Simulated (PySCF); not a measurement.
Cost against size for one kind of job: PySCF 2.14.0, density-fitted response routines, GIAO PBE0/pcSseg-1 NMR shielding, non-relativistic, gas phase; work: shieldings, ring-centre shieldings, charges and field gradients. Hardware: one thread of an Arm Neoverse N1 (shared host). Times come from a shared host and carry two figures at best. Peak memory is the resident size of the whole Python process, interpreter and libraries included.

```
                species (SMILES)  atoms  electrons  basis functions  SCF cycles  wall time  peak memory
   C=CC[NH+]1[BH2-][NH2+][BH2-]1     19         54              179          14       49 s     0.87 GiB
            [AsH2]B[C@@H]1C=CCC1     17         78              193          12       63 s     0.79 GiB
            C#CC[C@H]1CCS[SiH2]1     18         76              200          14       67 s     0.90 GiB
    CS/C=[C]1\[SiH2][CH2][GeH2]1     17         96              207          12       71 s      1.0 GiB
              FC/C(F)=C1/CC=CCO1     18         76              210          14       75 s     0.94 GiB
            B1C[C@H](c2ccco2)CO1     19         72              215          14       78 s     0.96 GiB
                  NBB(Cl)N1CCCC1     20         76              215          14       81 s      1.0 GiB
 C#C[Si@@H]1[SiH2]C[C@H]1C[SiH3]     20         84              217          14       81 s     0.90 GiB
 C#C[SiH2][Si@@H]1C[SiH2][C@H]1C     20         84              217          14       83 s      1.1 GiB
  C=C1C=CC[Si@@H]([SiH3])[SiH2]1     20         84              217          14          ?            ?
CC#C[Si@H]1[SiH2][C@H](C)[SiH2]1     20         84              217          14       82 s     0.90 GiB
        CC#Cc1ccc[n+]([AlH3-])c1     20         78              227          14    1.7 min      1.1 GiB
```

Task: Estimate the withheld figures.

Result: `C=C1C=CC[Si@@H]([SiH3])[SiH2]1`: 83 s, 1.1 GiB.

Task: Which species took longest, and how many times the shortest run?

Result: `CC#Cc1ccc[n+]([AlH3-])c1`, at 1.7 min: about 2.1 times the shortest (49 s).
